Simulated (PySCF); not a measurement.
Several orderings of computed values.

All species are isolated and taken at one optimised geometry, non-relativistic unless stated; the electronic structure was computed with PySCF and density fitting.

The conformers computed, where there is a choice (atom-mapped SMILES and torsion angles):
- `[O:1]=[C:2]([c:3]1[n:4][cH:5][nH:6][n:7]1)[C:8]([F:9])([F:10])[F:11]`: O1–C2–C3–N4 180°, O1–C2–C8–F9 -120°
- `[CH3:1]/[C:2]([SiH3:3])=[CH:4]/[CH2:5][F:6]`: C2–C4–C5–F6 0°
- `[CH2:1]=[C:2]([F:3])[CH2:4][CH2:5][SiH3:6]`: C1–C2–C4–C5 -106°, C2–C4–C5–Si6 -179°
- `[CH3:1][CH2:2][C:3]#[C:4][C:5]([NH2:6])=[O:7]`: H–N6–C5–C4 180°, H–N6–C5–C4 0°
- `[NH2:1][C@@H:2]1[C@H:3]2[CH2:4][C@@H:5]12`: H–N1–C2–C3 -90°, H–N1–C2–C3 31°
- `[F:1][CH2:2][C@@H:3]1[CH2:4][CH2:5][SiH2:6]1`: F1–C2–C3–C4 64°

Question: Rank by smallest rotational constant, lowest first (GFN2-xTB).
A. `CCC#CC(N)=O`
B. `O=C(c1nc[nH]n1)C(F)(F)F`
C. `N[C@@H]1[C@H]2C[C@@H]12`
D. `C/C([SiH3])=C/CF`
E. `C=C(F)CC[SiH3]`

Answer: B (0.683 GHz), A (0.990 GHz), E (1.064 GHz), D (1.457 GHz), C (3.788 GHz).

Question: Rank by lowest singlet excitation, highest first (TDDFT wB97X-D/def2-SVPD at GFN2-xTB geometries).
A. `C/C([SiH3])=C/CF`
B. `FC[C@@H]1CC[SiH2]1`
C. `CCC#CC(N)=O`
D. `N[C@@H]1[C@H]2C[C@@H]12`
E. `C([SiH3])CC(=C)F`

Answer: E (7.28 eV), B (7.05 eV), A (6.77 eV), D (6.53 eV), C (5.04 eV).

Question: Rank by HOMO energy, lowest first (wB97X-D/def2-SVPD at GFN2-xTB geometries).
A. `O=C(C#CCC)N`
B. `C=C(F)CC[SiH3]`
C. `FC[C@@H]1CC[SiH2]1`
D. `C/C([SiH3])=C/CF`
E. `C1[C@@H]2[C@@H](N)[C@@H]21`

Answer: C (-9.74 eV), A (-9.47 eV), B (-9.31 eV), D (-9.14 eV), E (-8.59 eV).

Question: Rank by electronic spatial extent ⟨r²⟩ about the centre of nuclear charge, lowest first (wB97X-D/def2-SVPD at GFN2-xTB geometries).
A. `C/C([SiH3])=C/CF`
B. `C1[SiH2][C@@H](C1)CF`
C. `C=C(F)CC[SiH3]`
D. `CCC#CC(N)=O`
E. `[C@@H]1([C@H]2[C@@H]1C2)N`

Answer: E (389 bohr²), B (743 bohr²), A (838 bohr²), C (1089 bohr²), D (1140 bohr²).

Question: Rank by lowest triplet excitation (Tamm–Dancoff), lowest first (TDA wB97X-D/def2-SVPD at GFN2-xTB geometries).
A. `C=C(F)CC[SiH3]`
B. `FC[C@@H]1CC[SiH2]1`
C. `N[C@@H]1[C@H]2C[C@@H]12`
D. `C/C([SiH3])=C/CF`

Answer: D (4.29 eV), A (4.62 eV), C (6.33 eV), B (6.48 eV).

Question: Rank by HOMO–LUMO gap, highest first (wB97X-D/def2-SVPD at GFN2-xTB geometries).
A. `C=C(F)CC[SiH3]`
B. `C/C([SiH3])=C/CF`
C. `C1C[SiH2][C@@H]1CF`
D. `CCC#CC(N)=O`

Answer: C (11.57 eV), A (11.18 eV), B (10.76 eV), D (10.54 eV).

Question: By how much do the two ends of that ranking differ?

Answer: By 1.03 eV, between `FC[C@@H]1CC[SiH2]1` and `CCC#CC(N)=O`.

Timing: 6 timed runs behind this (inputs of 12 to 15 atoms) took 21 to 63 s of wall time each (median 49 s), on one thread of various Arm Neoverse and Intel Xeon processors (where recorded). Some hosts were shared with other jobs, which can slow a run.
